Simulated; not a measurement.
Q: Charge is removed step by step from the 7s1/2 level of the actinium ion Ac+, starting from [Rn] 7s2. All-electron calculation, Dirac Kohn-Sham, PBEsol, spin-unpolarised, spherical densities, finite nucleus; Fermi nuclear charge, rms radius 5.6697 fm. Program: a radial shooting solver on a logarithmic mesh with Libxc functionals. At the starting occupation the eigenvalue is -9.298 eV. Estimate the energy to remove one whole electron from this level, the eigenvalue at the end, and how far E(n) bends from a straight line.

A: Delta-SCF 11.950 eV; final eigenvalue -14.642 eV; the deviation from the straight line is -0.669 eV at 0.5 electron removed, the largest on the grid computed. Slater's transition state (half an electron removed) gives 11.940 eV. Integrating minus the eigenvalue over the occupation (Janak's theorem) gives 11.950 eV. The mean slope of the eigenvalue, de/dn, is 5.34 eV per electron. Ionisation energy of Ac+ in the NIST Atomic Spectra Database: 11.75 eV (semi-empirical).

Beside tabulated values, note that spin-unpolarised runs miss the spin-polarisation part of the exchange energy of open shells.

Cost: 9 timed runs behind this took 0.18 to 0.2 s of wall time each (median 0.19 s), on one thread (processor not recorded).
